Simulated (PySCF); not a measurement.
C2H4B2F2N2.
Bonds: N1–C2 (triple), C2–B3, B3–N4, B3–C5, C5–B6, B6–F7, B6–F8. Hydrogens: H9, H10 on N4; H11, H12 on C5.

Torsions of this conformer, `[N:1]#[C:2][B:3]([NH2:4])[CH2:5][B:6]([F:7])[F:8]`: C2–B3–C5–B6 -119°, B3–C5–B6–F7 -73°, H–N4–B3–C2 178°, H–N4–B3–C2 0°.

The closed-shell ground state was solved at several levels (PySCF, density fitting, gas phase, non-relativistic). One conformer (not necessarily the lowest) at the GFN2-xTB geometry, without solvent, vibrations or thermal averaging.

```csv
level,basis functions,HOMO (eV),LUMO (eV),gap (eV),dipole (D)
B3LYP/def2-SVPD,198,-9.02,-1.83,7.19,3.93
PBE0/pcSseg-1,156,-9.22,-1.48,7.74,3.99
```

Task: What might B3LYP/pcJ-1 (256 basis functions) give for the same quantities?

Result: HOMO -8.93 eV, LUMO -1.66 eV, gap 7.27 eV, dipole 3.99 D.

Task: Over all these levels, which gives the widest orbital gap and which the narrowest?

Result: PBE0/pcSseg-1 (global hybrid, 25 % exact exchange) has the widest, 7.74 eV, and B3LYP/def2-SVPD (global hybrid, 20 % exact exchange) the narrowest, 7.19 eV. Functional and basis both differ between the two, so the spread mixes both effects.

Task: How far do the dipole and the HOMO energy spread over the levels?

Result: The dipole runs from 3.93 to 3.99 D (mean 3.97 D) and the HOMO from -9.22 to -8.93 eV.

Wall times with 12 atoms in the input: PBE0/pcSseg-1 NMR shielding, 18 s; TDDFT B3LYP/def2-SVPD, 35 s; B3LYP/pcJ-1 indirect spin-spin coupling, 80 s. They ran on one thread of Arm Neoverse V1. Each time covers all that its run computed. The hosts were shared, so the times are rough.
